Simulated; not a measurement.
Results of a calculation; reference values are marked as such.
All-electron atom: Fr25+ in [Kr] 4d10 4f14 5s2. Level of theory: non-relativistic Kohn-Sham, PBE, spin-polarised, spherical densities, point nucleus; relativity is left out, which matters for an element this heavy (a radial shooting solver on a logarithmic mesh with Libxc functionals).

X-ray form factor f0, the Fourier transform of the density (f0(0) = 62):

| sin(theta)/lambda (1/angstrom) | f0 (electrons) |
|---|---|
| 0.05 | 61.867 |
| 0.1 | 61.471 |
| 0.15 | 60.820 |
| 0.2 | 59.930 |
| 0.25 | 58.820 |
| 0.3 | 57.513 |
| 0.4 | 54.412 |
| 0.5 | 50.850 |
| 0.6 | 47.045 |
| 0.8 | 39.424 |
| 1 | 32.584 |
| 1.25 | 25.769 |
| 1.5 | 20.920 |
| 2 | 15.510 |

Run time: the run behind this took 2.4 s of wall time on one thread (processor not recorded).
